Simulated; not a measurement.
Someone meant to run the program with CAM-B3LYP/STO-3G on C₂H₃O (SMILES [CH]1CO1), doublet, at a GFN2-xTB geometry.

Here is a job for the program.
Input:
```yaml
crystal:
  periodic: [false, false, false]
  atoms:
    - {symbol: C, position_ang: [0.02054797, 1.44057870, -0.66994072]}
    - {symbol: O, position_ang: [0.06811227, 0.11907304, 1.51874397]}
    - {symbol: C, position_ang: [0.08842000, -1.29048322, -0.78055497]}
    - {symbol: H, position_ang: [-1.45030036, 2.76645912, -1.11561698]}
    - {symbol: H, position_ang: [-1.60591899, -2.39463133, -1.12328849]}
    - {symbol: H, position_ang: [1.85751332, -2.22498503, -1.20807203]}
basis:
  gaussian:
    orbitals: STO-3G
hamiltonian:
  xc: cam_b3lyp
magnetization: {spin_polarized: true, initial_magnetization: 1}
```

What the program printed (banner, timings and long lists left out):

```
Functional definition: CAM-B3LYP
230 factors; integrals over basis functions are off by at most 3.9e-5 eV
93 factors; integrals over basis functions are off by at most 2.5e-6 eV
mean field evaluation 1: about -4042.8124 eV, gradient 4.2e1 eV
mean field evaluation 2: about -3625.0855 eV, gradient 7.6e1 eV
mean field evaluation 4: about -4044.8003 eV, gradient 2.9e1 eV
mean field evaluation 8: about -4044.7534 eV, gradient 2.9e1 eV
mean field evaluation 16: about -4085.9786 eV, gradient 1.4e-1 eV
mean field evaluation 32: about -4086.1925 eV, gradient 1.2e-5 eV
mean field evaluation 64: about -4085.2217 eV, gradient 1.8e0 eV
mean field evaluation 96: about -4082.7905 eV, gradient 3.9e0 eV
mean field -4086.19254601 eV, -150.1648063450 hartree, gradient 1.0e-5 eV, S^2 3.653128; 8 other end points of the search recorded, 0 dependent functions left out
reference -4086.19262723 eV, -150.1648093300 hartree; 12, 11 occupied and 6, 7 virtual orbitals, 230 factors
Total energy: -4086.19262723 eV, -150.1648093300 hartree
```

Task: Find the mistake and give the fix.

Result: Coordinates in bohr were typed under position_ang. The run ends without an error, but with the wrong result: -150.16481 Eh against -151.03243 Eh for the correct input (544.4 kcal/mol). Signs: <S^2> 3.65 in place of 0.75. Mend: convert them to ångström.
Input:
```diff
   atoms:
-    - {symbol: C, position_ang: [0.02054797, 1.44057870, -0.66994072]}
-    - {symbol: O, position_ang: [0.06811227, 0.11907304, 1.51874397]}
-    - {symbol: C, position_ang: [0.08842000, -1.29048322, -0.78055497]}
-    - {symbol: H, position_ang: [-1.45030036, 2.76645912, -1.11561698]}
-    - {symbol: H, position_ang: [-1.60591899, -2.39463133, -1.12328849]}
-    - {symbol: H, position_ang: [1.85751332, -2.22498503, -1.20807203]}
+    - {symbol: C, position_ang: [0.01087352, 0.76232142, -0.35451736]}
+    - {symbol: O, position_ang: [0.03604346, 0.06301074, 0.80368470]}
+    - {symbol: C, position_ang: [0.04678985, -0.68289431, -0.41305190]}
+    - {symbol: H, position_ang: [-0.76746590, 1.46394712, -0.59035908]}
+    - {symbol: H, position_ang: [-0.84981573, -1.26718433, -0.59441867]}
+    - {symbol: H, position_ang: [0.98295372, -1.17741137, -0.63928419]}
 basis:
```
